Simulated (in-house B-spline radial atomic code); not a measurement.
Ionisation energies along the 102-electron series, configuration 1s2 2s2 2p6 3s2 3p6 3d10 4s2 4p6 4d10 4f14 5s2 5p6 5d10 5f14 6s2 6p6 6d3/2(2), as differences of self-consistent energies. Dirac energy differences include first-order Breit, QED and recoil terms. NIST's values go from ground level to ground level; the uncertainty of those that are theory runs from under 0.1 % in few-electron ions to several per cent in heavy many-electron ones. Computed with an all-electron radial atomic-structure program (B-spline basis): Dirac-Hartree-Fock, jj configuration that fills j = l - 1/2 first, finite nuclei.

For ions that NIST doesn't list, the configuration is carried over from the isoelectronic series.

A number in brackets counts the electrons of a j subshell.

| ion | configuration after | ionisation energy (eV) | IE/(q+1)² (eV) | -ε less Coulomb ΔSCF (eV) | Breit and QED recoil part (eV) |
| --- | --- | --- | --- | --- | --- |
| Cn10+ | [Rn] 5f14 6d3/2(1) | 151.57 | 1.2526 | 0.45039 | -0.063589 |
| Fl12+ | [Rn] 5f14 6d3/2(1) | ? | ? | ? | ? |
| Mc13+ | [Rn] 5f14 6d3/2(1) | 218.13 | 1.1129 | 0.46293 | -0.11001 |
| Lv14+ | [Rn] 5f14 6d3/2(1) | 242.20 | 1.0764 | 0.46694 | -0.12801 |
| Ts15+ | [Rn] 5f14 6d3/2(1) | ? | ? | ? | ? |
| Og16+ | [Rn] 5f14 6d3/2(1) | 293.09 | 1.0142 | 0.47478 | -0.16784 |

Q: Fill in the row of Fl12+.

A: ionisation energy (eV): 194.99; IE/(q+1)² (eV): 1.1538; -ε less Coulomb ΔSCF (eV): 0.45884; Breit and QED recoil part (eV): -0.093305.

Q: Fill in the row of Ts15+.

A: ionisation energy (eV): 267.19; IE/(q+1)² (eV): 1.0437; -ε less Coulomb ΔSCF (eV): 0.47089; Breit and QED recoil part (eV): -0.14727.

Run times: 12 timed runs behind this took 1.1 to 1.9 s of wall time each (median 1.7 s), on one thread (processor not recorded).
